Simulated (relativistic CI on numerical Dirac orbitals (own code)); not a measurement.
## What each ingredient does to the levels of Ra LXII

Base calculation: Dirac-Coulomb-Breit CI, orbitals from a KLI potential per configuration, model QED (radiative potential, 1s self-energy scaled to tabulated hydrogen-like ionisation energies), unscaled Slater integrals.

CI space (outside the closed core [Ne]): 3s²3p⁶3d⁹, 3s²3p⁵3d¹⁰, 3s3p⁶3d¹⁰, 3s²3p⁶3d⁸4s, 3s²3p⁶3d⁸4p, 3s²3p⁴3d¹⁰4s, 3s²3p⁶3d⁸4d, 3s²3p⁴3d¹⁰4p, 3s²3p⁵3d⁹4s, 3s²3p⁶3d⁸4f, 3s²3p⁴3d¹⁰4d, 3s²3p⁵3d⁹4p, 3s3p⁵3d¹⁰4s, 3s²3p⁶3d⁷4s², 3s3p⁵3d¹⁰4p, 3s²3p⁵3d⁹4d, 3s²3p⁶3d⁷4s4p, 3s3p⁶3d⁹4s, 3s3p⁵3d¹⁰4d, 3s²3p⁵3d⁹4f, 3s²3p⁶3d⁸5s, 3s²3p⁶3d⁷4p², 3s²3p⁶3d⁷4s4d, 3p⁶3d¹⁰4s, 3s²3p⁶3d⁸5p, 3s²3p⁵3d⁸4s², 3s3p⁶3d⁹4p, 3s²3p⁶3d⁷4p4d, 3p⁶3d¹⁰4p, 3s²3p⁶3d⁸5d, 3s²3p⁶3d⁸5f, 3s²3p⁵3d⁸4s4p, 3s²3p⁶3d⁸5g, 3s²3p⁶3d⁷4d², 3s3p⁶3d⁹4d, 3p⁶3d¹⁰4d. Levels of other configurations are missing.

The lowest level and the first level of each name with at least 55 % of one term (blank where a level has no safe partner in the second run):

| Level | Base (eV) | Shift (eV) |
| --- | --- | --- |
| 3s²3p⁶3d⁹ ²D5/2 | 0.00 | 0.00 |
| 3s²3p⁶3d⁹ ²D3/2 | 153.65 | +2.72 |
| 3s²3p⁵3d¹⁰ ²P°3/2 | 640.63 | +4.66 |
| 3s²3p⁵3d¹⁰ ²P°1/2 | 1380.39 | +12.08 |
| 3s3p⁶3d¹⁰ ²S1/2 | 1698.77 | +5.05 |
| 3s²3p⁶3d⁸4s ⁴F9/2 | 2482.85 | +2.34 |
| 3s²3p⁶3d⁸4s ²F7/2 | 2486.77 | +2.13 |
| 3s²3p⁶3d⁸4s ⁴F7/2 | 2635.77 | +4.66 |
| 3s²3p⁶3d⁸4s ⁴F5/2 | 2636.87 | +4.43 |
| 3s²3p⁶3d⁸4p ²P°1/2 | 2652.48 | -3.08 |
| 3s²3p⁶3d⁸4s ²G9/2 | 2653.88 | +5.97 |
| 3s²3p⁶3d⁸4s ²G7/2 | 2654.87 | +5.69 |
| 3s²3p⁶3d⁸4s ²P1/2 | 2657.49 | +2.91 |
| 3s²3p⁶3d⁸4p ²H°9/2 | 2784.51 | +3.65 |
| 3s²3p⁶3d⁸4s ⁴F3/2 | 2796.06 | +7.09 |
| 3s²3p⁶3d⁸4p ⁴G°11/2 | 2877.73 | +2.66 |
| 3s²3p⁶3d⁸4p ⁴F°9/2 | 2881.77 | +2.36 |
| 3s²3p⁶3d⁸4p ⁴G°9/2 | 3030.81 | +4.96 |
| 3s²3p⁶3d⁸4p ⁴F°7/2 | 3033.02 | +4.68 |
| 3s²3p⁶3d⁸4p ²H°11/2 | 3046.84 | +6.37 |

At this charge energies of transitions that change n are usually good to better than 1 %, and those within a shell (Δn = 0) to a few per cent.

Question: One thing was changed in a second run, which moved the levels as shown. Which?
A. QED terms removed
B. configuration mixing switched off
C. valence Slater integrals scaled by 0.9
D. Breit term removed

Answer: D. Breit term removed. The Breit term mainly narrows fine-structure intervals, so removing it widens them.

LS names give the leading component of a level, which can be under half, so a name can repeat, a term be missing and a line seem to break the LS rules.

Of two timed runs behind this, the shorter took 1.9 s of wall time and the longer 2.7 s, on one thread (processor not recorded).
